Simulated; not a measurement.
Results at the PBE0-D4/def2-TZVP geometry: HOMO energy (PBE/def2-TZVPP) -6.87 eV; size of the dipole moment (ωB97M-V/def2-TZVPP) 1.67 D; LUMO energy (ωB97M-V/def2-TZVPP) 1.77 eV.

Each molecule was computed in one conformer, which needn't be the lowest.

Q: Which molecule gave them?
A. `O[SiH](O)C[SiH](O)Cl`
B. `N[SiH2]O[Si](N)(Cl)Cl`
C. `CO[SiH](O)[SiH2]O`
D. `C[SiH](O)O[SiH2]O`

A: D. The others give `CO[SiH](O)[SiH2]O`: -6.09, 1.11, 1.19; `O[SiH](O)C[SiH](O)Cl`: -7.17, 1.91, 1.77; `N[SiH2]O[Si](N)(Cl)Cl`: -6.44, 0.81, 2.07.

Wall times of runs on species here: PBE0-D4/def2-TZVP relaxation (4 runs), 39 s to 3.9 min each. They ran on one NVIDIA H100 GPU, with 2 threads of AMD EPYC 7R13. Shared hosts and GPUs; development build.
